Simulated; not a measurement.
The numbers below are computed, except where a source is named.
Task: These are the eigenvalues of the occupied orbitals of an atom or ion with whole-number occupations (eV). Code: a radial shooting solver on a logarithmic mesh with Libxc functionals. Model: scalar-relativistic Kohn-Sham, revPBE, spin-polarised, spherical densities, point nucleus.

1s down: -162420.6
1s up: -162420.6
2s up: -32088.16
2s down: -32088.14
2p up: -25038.33
2p down: -25038.31
3s up: -8460.578
3s down: -8460.574
3p up: -6562.555
3p down: -6562.550
3d up: -5272.247
3d down: -5272.233
4s up: -2349.132
4s down: -2349.114
4p up: -1734.372
4p down: -1734.356
4d up: -1242.527
4d down: -1242.507
4f up: -761.5718
4f down: -761.5539
5s up: -593.4266
5s down: -593.3812
5p up: -393.7214
5p down: -393.6865
5d up: -220.9874
5d down: -220.9562
6s up: -124.1986
6s down: -123.9092
6p up: -76.1217
6p down: -75.4998
5f up: -63.2148
5f down: -63.0664
6d up: -38.3713

Which element is it, and in what charge state? The configuration may be excited. Open shells, if any, are filled with parallel spins first.

Result: Z = 105, dubnium, charge +4: Db4+ in [Rn] 5f14 6d1. The list shows which subshells hold electrons but not how many an open one holds; the 1s level, -5968.8 hartree, gives Z - s = 109.3 by -(Z - s)^2/2, which with screening and relativity narrows Z to a few neighbours, and the depths of the outer levels then fix element, charge and occupations together.

Run time: the calculation behind this took 0.41 s of wall time on one thread (processor not recorded).
